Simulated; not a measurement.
C4H4, SMILES `C1=CC=C1` (charge 0, multiplicity 3).

Cartesian coordinates (Å):
```xyz
8

C     -0.2512    -0.9850     0.0033
C     -0.9849     0.2512     0.0057
C      0.2512     0.9850    -0.0033
C      0.9849    -0.2512    -0.0057
H     -0.5177    -2.0296     0.0068
H     -2.0296     0.5177     0.0117
H      0.5177     2.0296    -0.0068
H      2.0296    -0.5177    -0.0117
```
Charge 0, spin multiplicity 3.

Q: Give the natural occupations of the active orbitals, the CASSCF energy and the corrected energy for frozen-core SC-NEVPT2@CASSCF(6e,6o)/cc-pVTZ // B3LYP-D3(BJ)/def2-TZVP.

A: 
```json
{
  "natural_occupations": "1.98, 1.92, 1.00, 1.00, 0.08, 0.02",
  "CASSCF energy": "-153.7582 Ha",
  "corrected_energy": "-154.3070 Ha"
}
```
